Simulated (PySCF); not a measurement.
# 33S chemical shifts

- PBE0/pcSseg-1 with gauge-including orbitals
- GFN2-xTB structure
- run in PySCF 2.14
- non-relativistic, one conformer, no solvent, equivalent nuclei averaged

Shieldings were converted by a linear fit to measured shifts: 33S: δ = 158.28 − 0.937σ (rms 33.3 ppm, 20 shifts vs sulfate, solution or neat liquid). Occasional misses reach two or three times the rms, and more in compound classes unlike the fitted ones.

Question: Give the 33S shifts of `S=[PH]1CCSCC1`, `O=S1(=O)[C@H](F)C[C@@H]1F`, `O=S(=O)(Cl)C(F)=C(F)F`, `CSc1csnn1`.

Answer: 
| compound | environment | δ (ppm) |
| --- | --- | --- |
| [S:1]=[PH:2]1[CH2:3][CH2:4][S:5][CH2:6][CH2:7]1 | S5: sulfide sulfur | -296 |
| [S:1]=[PH:2]1[CH2:3][CH2:4][S:5][CH2:6][CH2:7]1 | S1: sulfur bonded to P | -550 |
| O=S1(=O)[C@H](F)C[C@@H]1F | sulfone sulfur | 2 |
| O=S(=O)(Cl)C(F)=C(F)F | sulfonyl sulfur | -32 |
| [CH3:1][S:2][c:3]1[cH:4][s:5][n:6][n:7]1 | S5: aromatic ring sulfur | 208 |
| [CH3:1][S:2][c:3]1[cH:4][s:5][n:6][n:7]1 | S2: sulfide sulfur | -323 |

Question: Order these by 33S shift, lowest first.
A. C[C@@]1(CN)CCC1=S
B. C/N=C/[C@H]1CCCS1
C. CC(=S)NC1CCC1
D. FC(F)(F)SC1=CC1
E. C=CPCC[P@H](C)=S
F. COCOCS(C)(=O)=O

Answer: E (-569 ppm, sulfur bonded to P), B (-298 ppm, sulfide sulfur), D (-167 ppm, sulfide sulfur), F (-24 ppm, sulfone sulfur), C (31 ppm, thione sulfur), A (534 ppm, thione sulfur).

Run times: 10 timed runs behind this (PBE0/pcSseg-1 NMR shielding; inputs of 9 to 20 atoms) took 16 s to 2.3 min of wall time each (median 40 s), on one thread of various Arm Neoverse and Intel Xeon processors (where recorded). Some hosts were shared with other jobs, which can slow a run.
